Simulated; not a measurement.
The numbers below are computed, except where a source is named.
At XXIX, 57 electrons, occupied as [Kr] 4d10 4f10 5p1 (not the ground configuration). Level of theory: scalar-relativistic Kohn-Sham, PBE, spin-polarised, spherical densities, finite nucleus; open shells are filled with parallel spins first (spin-orbit coupling, left out, can overturn this in heavy ions); Fermi nuclear charge, rms radius 5.5391 fm (a radial shooting solver on a logarithmic mesh with Libxc functionals).

Radial electron density D(r) = 4 pi r^2 rho(r):

| r (bohr) | D(r) (e/bohr) | spin D(r) |
|---|---|---|
| 0.0008769 | 12.23 | -0.000135 |
| 0.0009966 | 14.66 | -0.000157 |
| 0.001142 | 17.70 | -0.000181 |
| 0.001298 | 21.08 | -0.000204 |
| 0.001475 | 25.00 | -0.000224 |
| 0.00169 | 29.83 | -0.000237 |
| 0.001921 | 35.04 | -0.000236 |
| 0.002183 | 40.94 | -0.000210 |
| 0.002501 | 47.98 | -0.000138 |
| 0.002842 | 55.29 | -0.00000377 |
| 0.003256 | 63.73 | 0.000252 |
| 0.003701 | 72.15 | 0.000654 |
| 0.004207 | 80.85 | 0.00129 |
| 0.004819 | 90.09 | 0.00235 |
| 0.005477 | 98.42 | 0.00388 |
| 0.006225 | 106.0 | 0.00613 |
| 0.007132 | 112.6 | 0.00965 |
| 0.008106 | 117.1 | 0.0144 |
| 0.009213 | 119.5 | 0.0211 |
| 0.01056 | 119.7 | 0.0308 |
| 0.012 | 117.7 | 0.0432 |
| 0.01363 | 114.2 | 0.0591 |
| 0.01562 | 110.0 | 0.0804 |
| 0.01775 | 106.8 | 0.104 |
| 0.02018 | 106.0 | 0.131 |
| 0.02312 | 109.2 | 0.160 |
| 0.02628 | 116.7 | 0.183 |
| 0.02986 | 128.0 | 0.198 |
| 0.03421 | 142.1 | 0.197 |
| 0.03889 | 154.2 | 0.177 |
| 0.04455 | 161.8 | 0.135 |
| 0.05063 | 161.6 | 0.0848 |
| 0.05755 | 154.1 | 0.0472 |
| 0.06593 | 141.7 | 0.0587 |
| 0.07494 | 131.3 | 0.161 |
| 0.08517 | 127.6 | 0.390 |
| 0.09758 | 133.2 | 0.799 |
| 0.1109 | 143.9 | 1.35 |
| 0.126 | 152.0 | 2.07 |
| 0.1444 | 148.9 | 3.08 |
| 0.1641 | 132.7 | 4.36 |
| 0.1865 | 109.7 | 6.07 |
| 0.2137 | 89.81 | 8.31 |
| 0.2429 | 83.49 | 10.5 |
| 0.2761 | 88.31 | 12.2 |
| 0.3163 | 95.57 | 12.6 |
| 0.3595 | 94.07 | 11.6 |
| 0.4086 | 80.76 | 9.53 |
| 0.4681 | 58.19 | 7.12 |
| 0.532 | 36.70 | 5.38 |
| 0.6095 | 19.54 | 4.21 |
| 0.6927 | 9.844 | 3.39 |
| 0.7873 | 4.732 | 2.50 |
| 0.902 | 2.066 | 1.50 |
| 1.025 | 0.8478 | 0.724 |
| 1.165 | 0.2865 | 0.266 |
| 1.335 | 0.06701 | 0.0648 |
| 1.517 | 0.01206 | 0.0119 |
| 1.724 | 0.001468 | 0.00146 |

D(r) has 4 maxima, at r = 0.00998, 0.0475, 0.131, 0.332 bohr, and minima at 0.0195, 0.0845, 0.243 bohr, inside which lie 1.86, 11.00, 30.26 electrons.

Time and hardware: the run behind this took 0.29 s of wall time on one thread (processor not recorded).
